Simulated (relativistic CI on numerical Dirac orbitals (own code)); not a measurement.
## Inner-shell lines of As XXVII

Calculated at this level of theory: Dirac-Coulomb-Breit CI, KLI orbitals optimised for each configuration, a model potential for QED, valence Slater integrals scaled by 0.85 (own radial code, finite nucleus).

Configuration list: 1s²2s²2p³, 1s2s²2p⁴, 1s2s²2p³3p, 1s²2s2p⁴, 1s2s2p⁵, 1s2s2p⁴3p. Levels of other configurations are missing.

The table holds the strongest lines. The upper levels have an inner-shell vacancy. Auger decay, open to those above the ionisation limit, is not computed, and radiative decays to configurations outside the model are missing too. Absolute energies can be off by a few tenths of a per cent, and at this charge the scaling can make term splittings too narrow, so close lines can change order. LS names give the leading component, which can be well under half, for lower levels too. Brackets number the levels in order of energy.

```
  λ (Å)                  Upper                 Lower   A (s⁻¹)  gA (s⁻¹)
1.16417    1s2s²2p⁴ ²D5/2 [18]  1s²2s²2p³ ²P°3/2 [5]  3.93e+14  2.36e+15
1.16275    1s2s2p⁵ ⁴P°5/2 [22]    1s²2s2p⁴ ⁴P3/2 [7]  2.98e+14  1.79e+15
1.16182    1s2s2p⁵ ²P°3/2 [25]   1s²2s2p⁴ ²D5/2 [10]  8.45e+14  3.38e+15
1.16119    1s2s2p⁵ ⁴P°3/2 [23]    1s²2s2p⁴ ⁴P1/2 [8]  4.67e+14  1.87e+15
1.16101    1s2s2p⁵ ²P°3/2 [27]   1s²2s2p⁴ ²P3/2 [12]  5.96e+14  2.38e+15
 1.1608    1s2s²2p⁴ ⁴P5/2 [14]  1s²2s²2p³ ⁴S°3/2 [1]  3.75e+14  2.25e+15
1.16034    1s2s²2p⁴ ²P1/2 [19]  1s²2s²2p³ ²P°1/2 [4]  7.39e+14  1.48e+15
1.16028    1s2s2p⁵ ⁴P°5/2 [22]    1s²2s2p⁴ ⁴P5/2 [6]  7.73e+14  4.64e+15
1.15968    1s2s²2p⁴ ²D3/2 [20]  1s²2s²2p³ ²P°1/2 [4]  4.08e+14  1.63e+15
1.15936    1s2s2p⁵ ²P°1/2 [26]    1s²2s2p⁴ ²D3/2 [9]  1.52e+15  3.05e+15
1.15927    1s2s²2p⁴ ⁴P3/2 [17]  1s²2s²2p³ ²D°3/2 [2]  8.55e+14  3.42e+15
1.15926    1s2s2p⁵ ⁴P°1/2 [24]    1s²2s2p⁴ ⁴P3/2 [7]  1.10e+15  2.20e+15
 1.1592    1s2s²2p⁴ ²D5/2 [18]  1s²2s²2p³ ²D°5/2 [3]  7.37e+14  4.42e+15
1.15881    1s2s²2p⁴ ⁴P3/2 [15]  1s²2s²2p³ ⁴S°3/2 [1]  9.69e+14  3.88e+15
1.15855    1s2s2p⁵ ⁴P°3/2 [23]    1s²2s2p⁴ ⁴P5/2 [6]  6.53e+14  2.61e+15
1.15841    1s2s2p⁵ ²P°3/2 [27]   1s²2s2p⁴ ²D5/2 [10]  7.77e+14  3.11e+15
1.15821    1s2s²2p⁴ ²S1/2 [21]  1s²2s²2p³ ²P°3/2 [5]  1.49e+15  2.99e+15
1.15801    1s2s²2p⁴ ²D3/2 [20]  1s²2s²2p³ ²D°5/2 [3]  1.01e+15  4.03e+15
1.15765    1s2s²2p⁴ ²P1/2 [19]  1s²2s²2p³ ²D°3/2 [2]  9.15e+14  1.83e+15
1.00587  1s2s²2p³3p ²D5/2 [58]  1s²2s²2p³ ²D°5/2 [3]  2.31e+14  1.39e+15
```

The run behind this needed 0.3 s on one thread (processor not recorded).
